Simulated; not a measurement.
Stepwise reaction of `C[SiH2][Al]([CH3])[Cl]` with hydrogen, as a gas-phase model of exchange steps in deposition or etching. ΔE in kJ/mol.

Computed with an electronic-structure code on PBE0-D4/def2-TZVP structures; ΔE is electronic, products minus reactants. CCSD(T)/CBS adds triple-zeta CCSD(T) − MP2 to the extrapolated MP2 energy (def2 sets, frozen cores). This one scheme is used for every species. DFT in def2-TZVPP. B3LYP here is the variant with VWN-RPA as its local correlation; programs differ in this. One conformer a species, not always the lowest.

```tsv
step	reaction	PBE-D4	B3LYP-D4	ωB97M-V	CCSD(T)/CBS
1	`C[SiH2][Al]([CH3])[Cl]` + H₂ → `[CH3][Al]([SiH3])[Cl]` + CH₄	-30.9	-36.0	-33.4	-32.7
2	`[CH3][Al]([SiH3])[Cl]` + H₂ → `[SiH3][AlH][Cl]` + CH₄	-15.3	-21.2	-18.7	-18.4
```

Problem. By hand: ΔE of the 2 steps together at CCSD(T)/CBS.

Solution. (-32.7) + (-18.4) = -51.1 kJ/mol, or -25.6 kJ/mol a step.

In ΔE each step is higher than the one before. All are downhill at CCSD(T)/CBS. PBE-D4 differs from CCSD(T)/CBS by 1.8 to 3.1 kJ/mol a step. Isolated molecules leave out the surface, adducts and barriers. Largest T1 diagnostic: 0.011.

Wall-clock times of runs on species here (2 to 13 atoms): PBE-D4/def2-TZVPP single point (5 runs), 0.1 to 2.6 s each on 2 to 4 threads; PBE0-D4/def2-TZVP vibrational analysis (4 runs), 0.15 s to 1.9 min each on 2 threads. The processor was AMD EPYC 9R45 (where recorded). Some hosts were shared with other jobs. The program was a development build.
